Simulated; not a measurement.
All-electron atom: Hs II in [Rn] 5f14 6d5 7s2.

All-electron calculation, non-relativistic Kohn-Sham, Slater X-alpha with alpha = 0.637, spin-polarised, spherical densities, point nucleus; open shells are filled with parallel spins first (spin-orbit coupling, left out, can overturn this in heavy ions); relativity is left out, which matters for an element this heavy. Program: a radial shooting solver on a logarithmic mesh with Libxc functionals.

Energy parts (hartree):
| part | energy |
|---|---|
| total | -37510.9405 |
| kinetic | 37510.9405 |
| electron-nucleus | -88973.9882 |
| Hartree | 14469.9343 |
| exchange | -517.8271 |

Orbitals (lengths in bohr, moments of r in powers of bohr):
orbital,occ.,eigenvalue (hartree),<r^4>,<r^2>
1s up,1,-5146.496,1.719e-07,0.0002615
1s down,1,-5146.496,1.719e-07,0.0002615
2s up,1,-922.2988,0.00002621,0.003967
2s down,1,-922.2927,0.00002621,0.003967
2p up,3,-897.2214,0.00001609,0.002900
2p down,3,-897.2164,0.00001609,0.002900
3s up,1,-245.3141,0.0008024,0.02334
3s down,1,-245.3112,0.0008024,0.02334
3p up,3,-232.5700,0.0006845,0.02112
3p down,3,-232.5673,0.0006845,0.02112
3d up,5,-208.6801,0.0004224,0.01574
3d down,5,-208.6762,0.0004224,0.01574
4s up,1,-67.66843,0.01385,0.09935
4s down,1,-67.66390,0.01385,0.09935
4p up,3,-61.45091,0.01377,0.09811
4p down,3,-61.44619,0.01377,0.09810
4d up,5,-49.75064,0.01318,0.09370
4d down,5,-49.74530,0.01318,0.09369
4f up,7,-33.27853,0.01093,0.08080
4f down,7,-33.27358,0.01093,0.08079
5s up,1,-16.00618,0.2056,0.3850
5s down,1,-15.99631,0.2053,0.3849
5p up,3,-13.34469,0.2344,0.4078
5p down,3,-13.33448,0.2339,0.4076
5d up,5,-8.53408,0.3225,0.4682
5d down,5,-8.52206,0.3207,0.4673
5f up,7,-2.51491,0.8102,0.6867
5f down,7,-2.49181,0.7805,0.6773
6s up,1,-2.69126,4.616,1.802
6s down,1,-2.59913,4.475,1.773
6p up,3,-1.87041,6.962,2.179
6p down,3,-1.76554,6.785,2.145
6d up,5,-0.63966,26.35,3.986
6d down,0,-0.52052,31.29,4.210
7s up,1,-0.41183,194.4,11.46
7s down,1,-0.35440,266.7,13.31

The highest occupied level is 7s down at -9.644 eV. The configuration is held as typed, so some empty levels lie below it. The electron density at the nucleus is 9.129e+05 e/bohr^3. Virial ratio -V/T = 2.00000. The density falls to 0.001 e/bohr^3 at r = 4.72 bohr.

Time and hardware: the run behind this took 0.75 s of wall time on one thread (processor not recorded).
